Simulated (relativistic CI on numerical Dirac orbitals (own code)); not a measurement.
# Hs CVII: sensitivity of the levels to the model

Base calculation: Dirac-Coulomb-Breit CI, orbitals from a KLI potential per configuration, model QED (radiative potential, 1s self-energy scaled to tabulated hydrogen-like ionisation energies), unscaled Slater integrals.

CI space: 1s2, 1s 2s, 1s 2p, 1s 3s, 1s 3p, 1s 3d, 1s 4s, 1s 4p, 1s 4d, 1s 4f, 1s 5s, 1s 5p, 1s 5d, 1s 5f, 1s 5g, 1s 6s, 1s 6p, 1s 6d, 2s2. Levels of other configurations are missing.

Variants: (1) configuration mixing switched off; (2) non-relativistic limit. Shifts of the energy above 1s2 1S_0, in eV, for the lowest level and the first level of each name with at least 55 % of one term (blank where a level changes its place among those of its configuration and J or its character, or is not in the variant):

```
      Level    Base  Δ(1)    Δ(2)
   1s2 1S_0       0     0       0
 1s 2s 3S_1  141176    -3  -23463
1s 2p 3P°_1  141262    -2  -23442
1s 2p 3P°_0  141501    -1  -23681
 1s 2s 1S_0  141598    -1  -23758
1s 2p 3P°_2  151229    -3  -33409
1s 2p 1P°_1  151304    -2  -33385
 1s 3s 3S_1  170538    -3  -31063
1s 3p 3P°_1  170552    -3  -31047
1s 3p 3P°_0  170611    -3  -31106
 1s 3s 1S_0  170648    -4  -31139
1s 3p 3P°_2  173525    -3  -34020
 1s 3d 3D_2  173529    -3  -34006
 1s 3d 3D_1  173542    -3  -34019
1s 3p 1P°_1  173550    -3  -34019
 1s 3d 3D_3  174188    -3  -34664
 1s 3d 1D_2  174195    -3  -34670
 1s 4s 3S_1  180323    -3  -33247
1s 4p 3P°_1  180328    -3  -33239
1s 4p 3P°_0  180350    -3  -33262
 1s 4s 1S_0  180366    -3  -33276
1s 4p 3P°_2  181557    -3  -34468
```

At this charge energies of transitions that change n are usually good to better than 1 %, and those within a shell (Δn = 0) to a few per cent.

Ionisation energy from the two ground configurations alone: base 191798 eV. The NIST ASD value (theoretical) is 191784 eV.

LS names give the leading component of a level, which can be under half, so a name can repeat, a term be missing and a line seem to break the LS rules.

Cost: 3 timed runs behind this took 0.35 to 4 s of wall time each, on one thread (processor not recorded).
